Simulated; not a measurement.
Results of a calculation; reference values are marked as such.
Bh+, configuration [Rn] 5f14 6d(3/2: 3, 5/2: 0) 7s2 7p(1/2: 1, 3/2: 0) (not the ground configuration). Level of theory: Dirac Kohn-Sham, BLYP, spin-unpolarised, spherical densities, finite nucleus; Fermi nuclear charge, rms radius 5.97 fm (estimated from 0.836 A^(1/3) + 0.57 fm) (a radial shooting solver on a logarithmic mesh with Libxc functionals).

Unscreened Slater integrals over Kohn-Sham orbitals (eV). Large and small components are both included. Empty in this configuration: 6d5/2.

F0(7p1/2,7p1/2): 7.6160
F0(7p1/2,6d3/2): 8.9964
G1(7p1/2,6d3/2): 2.7371
F0(7p1/2,7s1/2): 8.2839
G1(7p1/2,7s1/2): 5.4415
F0(7p1/2,5f7/2): 9.8336
G4(7p1/2,5f7/2): 0.34519
F0(7p1/2,6d5/2): 8.8687
G3(7p1/2,6d5/2): 2.2073
F0(6d3/2,6d3/2): 12.746
F2(6d3/2,6d3/2): 6.7303
F0(6d3/2,7s1/2): 10.391
G2(6d3/2,7s1/2): 3.6064
F0(6d3/2,5f7/2): 15.965
F2(6d3/2,5f7/2): 4.8806
G3(6d3/2,5f7/2): 1.7167
G5(6d3/2,5f7/2): 1.3410
F0(6d3/2,6d5/2): 12.308
F2(6d3/2,6d5/2): 6.4682
G2(6d3/2,6d5/2): 6.4399
G4(6d3/2,6d5/2): 4.2791
F0(7s1/2,7s1/2): 9.2327
F0(7s1/2,5f7/2): 11.747
G3(7s1/2,5f7/2): 0.55152
F0(7s1/2,6d5/2): 10.184
G2(7s1/2,6d5/2): 3.9657
F0(5f7/2,5f7/2): 29.232
F2(5f7/2,5f7/2): 14.745
F4(5f7/2,5f7/2): 9.7514
F6(5f7/2,5f7/2): 7.2130
F0(5f7/2,6d5/2): 15.058
F2(5f7/2,6d5/2): 4.2955
F4(5f7/2,6d5/2): 2.1154
G1(5f7/2,6d5/2): 1.6445
G3(5f7/2,6d5/2): 1.3950
G5(5f7/2,6d5/2): 1.0997
F0(6d5/2,6d5/2): 11.918
F2(6d5/2,6d5/2): 6.2751
F4(6d5/2,6d5/2): 4.1627

Cost: the calculation behind this took 0.16 s of wall time on one thread (processor not recorded).
